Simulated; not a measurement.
`BN(C)[SiH2][SiH3]` + H₂ → `BN(C)[SiH3]` + SiH₄ at 600 K and 1 bar (hydrogenolysis of the Si–Si bond).

Gas-phase electronic energies from the program, PBE0-D4/def2-TZVP geometries. CCSD(T)/CBS is the MP2 limit (def2-TZVPP, def2-QZVPP) plus CCSD(T) − MP2 in def2-TZVPP, frozen cores. This one scheme is used for every species. One conformer a species, not always the lowest.

```
            species  CCSD(T)/CBS energy (Eh)  H − E (kJ/mol)  S (J/(mol·K))
`BN(C)[SiH2][SiH3]`               -701.75815           365.9          500.8
                 H₂                 -1.17544            43.9          150.8
      `BN(C)[SiH3]`               -411.47782           300.3          413.5
               SiH₄               -291.46306           108.7          242.3
```

H − E and S are ideal-gas, rigid-rotor, harmonic terms from PBE0-D4/def2-TZVP, for one conformer and one mirror image of each species. For small species the MP2-based limit differs from directly extrapolated CCSD(T) by up to some mEh (0.8 for H₂); such offsets cancel only in part. 1 Eh = 2625.50 kJ/mol, R = 8.31446 J/(mol·K).

Q: By hand: ΔE, ΔH, ΔS and ΔG.

A: ΔE = (-411.47782) + (-291.46306) − (-701.75815) − (-1.17544) = -0.00729 Eh = -19.1 kJ/mol. Δ(H − E) = 300.3 + 108.7 − 365.9 − 43.9 = -0.8, so ΔH = -19.9 kJ/mol. ΔS = 413.5 + 242.3 − 500.8 − 150.8 = 4.2 J/(mol·K). ΔG = -19.9 − 600 × (4.2)/1000 = -22.4 kJ/mol.

Q: By hand: the equilibrium constant, and the temperature at which ΔG would vanish if ΔH and ΔS stayed fixed.

A: log₁₀ K = −ΔG/(RT ln 10) = 2.0. ΔH and −TΔS have one sign here, so there is no such temperature.

The number of gas molecules stays the same, so ΔS is small and ΔH decides. A doubt of 5 kJ/mol in ΔE shifts log₁₀ K by 0.4 here. Other conformers and mirror images would add mixing entropy, several J/(mol·K) or more a flexible species. Modes under 60 cm⁻¹, often nearly free rotors, make the harmonic entropy too high. These are equilibria of isolated gas molecules and say nothing of rates. Largest T1 diagnostic: 0.013 (customary marks: 0.02 for closed shells, 0.045 for open ones).

ΔS is within the doubt of such terms, so its sign, and with it that verdict, could turn.

Wall times of runs on species here (2 to 15 atoms): PBE0-D4/def2-TZVPP single point (4 runs), 0.05 to 4.9 s each on 2 to 4 threads; CCSD(T)/def2-QZVPP single point (2 runs), 0.15 to 12 s each on 2 threads; PBE0-D4/def2-TZVP relaxation (4 runs), 0.15 to 52 s each on 2 to 4 threads; MP2/def2-QZVPP single point (2 runs), 40 to 41 s each on 2 to 4 threads; PBE0-D4/def2-TZVP vibrational analysis (4 runs), 0.15 s to 4.5 min each on 2 to 4 threads; CCSD(T)/def2-TZVPP single point (4 runs), 0.1 s to 18 min each on 2 to 4 threads. The processor was Arm Neoverse V1 (where recorded). Some hosts were shared, and the program was a development build.
